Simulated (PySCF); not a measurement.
Species: Si(GeH3)Me3, C3H12GeSi.
Cartesian coordinates in Å at the PBE0-D3(BJ)/def2-SVP level; atoms count from 1:
```xyz
17
C3H12GeSi angstrom
Si     0.001    0.000   -0.156
Ge    -0.008   -0.027    2.233
H      0.749    1.183    2.821
H      0.656   -1.301    2.801
H     -1.447    0.023    2.793
C      1.784    0.019   -0.768
H      1.810    0.022   -1.870
H      2.337   -0.866   -0.418
H      2.318    0.915   -0.415
C     -0.898    1.547   -0.750
H     -0.903    1.591   -1.852
H     -0.409    2.460   -0.376
H     -1.943    1.557   -0.406
C     -0.880   -1.540   -0.792
H     -1.923   -1.576   -0.440
H     -0.377   -2.458   -0.450
H     -0.895   -1.549   -1.894
```

The closed-shell ground state was solved at several levels (PySCF, density fitting, gas phase). The calculation is non-relativistic and has no spin–orbit coupling, an omission that weighs most on germanium.

| level | basis functions | total energy (Eh) | HOMO (eV) | LUMO (eV) | gap (eV) | dipole (D) |
| --- | --- | --- | --- | --- | --- | --- |
| CAM-B3LYP/def2-SVPD | 218 | -2487.6769 | -8.75 | 0.91 | 9.66 | 1.42 |
| PBE0/pcSseg-1 (pcSseg-2 on Ge) | 198 | -2487.5432 | -7.52 | 0.89 | 8.41 | 1.38 |
| B3LYP/pcSseg-1 (pcSseg-2 on Ge) | 198 | -2488.1658 | -7.33 | 0.61 | 7.94 | 1.42 |

(1) What might PBE/pcSseg-1 (pcSseg-2 on Ge) (198 basis functions) give for the same quantities?

(2) Over all these levels, which gives the widest orbital gap and which the narrowest?

(3) In the pcSseg-1 (pcSseg-2 on Ge) basis, how does the gap go with the fixed share of exact exchange?

(4) How far do the dipole and the HOMO energy spread over the levels?

Results:

(1) Total energy -2487.4386 Eh, HOMO -6.41 eV, LUMO 0.10 eV, gap 6.51 eV, dipole 1.44 D.

(2) CAM-B3LYP/def2-SVPD (range-separated hybrid) has the widest, 9.66 eV, and PBE/pcSseg-1 (pcSseg-2 on Ge) (GGA) the narrowest, 6.51 eV. Functional and basis both differ between the two, so the spread mixes both effects.

(3) PBE (0 %) 6.51 eV; B3LYP (20 %) 7.94 eV; PBE0 (25 %) 8.41 eV. Each rise in the share widens the gap here.

(4) The dipole runs from 1.38 to 1.44 D (mean 1.42 D) and the HOMO from -8.75 to -6.41 eV.

Wall time of the runs with 17 atoms in the input: B3LYP/pcSseg-1 Ge:pcSseg-2 NMR shielding, 69 s; PBE/pcSseg-1 Ge:pcSseg-2 NMR shielding, 94 s; PBE0/pcSseg-1 Ge:pcSseg-2 NMR shielding, 1.8 min; TDDFT CAM-B3LYP/def2-SVPD, 2.6 min. They ran on one thread of Intel Xeon at 2.5 GHz. Each time covers all that its run computed. The hosts were shared with other jobs.
